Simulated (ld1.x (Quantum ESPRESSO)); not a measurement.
**PBEsol TM dataset for neptunium (Np), scalar-relativistic all-electron reference.**

Np, norm-conserving Troullier–Martins (Kleinman–Bylander form), made with ld1.x (Quantum ESPRESSO) 7.5 (PBEsol, scalar-relativistic). Core [Xe] 4f14 5d10, reference 5f4 6s2 6p6 6d1 7s2 7p0. Waves: 6p (bound): rc 2.75 bohr; 6d (bound): rc 5.90 bohr; 5f (bound): rc 1.75 bohr; 6s (bound): rc 1.70 bohr. Local part: the s channel. Core correction: a·sin(br)/r model core inside 1.05 bohr.

Occupied shells without a wave of their own: 7s. They enter only through the test configuration that unscreens the potential, and ld1.x also counts them in the model core charge.

- Cutoffs needed: 90 Ry and 110 Ry (the cutoffs (Ry, on a coarse ladder) from which the occupation-weighted sum of valence levels, in a spherical-Bessel basis at the reference potential, stays within 10 and 1 mRy of its value at 400 Ry)
- Ghost test: no extra level below or beside the all-electron valence levels (p, d, f, s tested) (spherical-Bessel basis up to 400 Ry, 20 bohr box)
- Largest excitation error: -1379 meV (all-electron minus pseudo) for 5f4 6s2 6p6 6d0 7s0 7p0, out of 7 test configurations

ld1.x takes every shell without a wave as core, so the model core holds the 7s electrons as well and exchange and correlation see them twice. This cancels in the reference configuration, but the file is broken for other ones, and its errors say nothing about a proper core correction.

Timing: the calculation behind this took 2.1 s of wall time on one thread (processor not recorded).
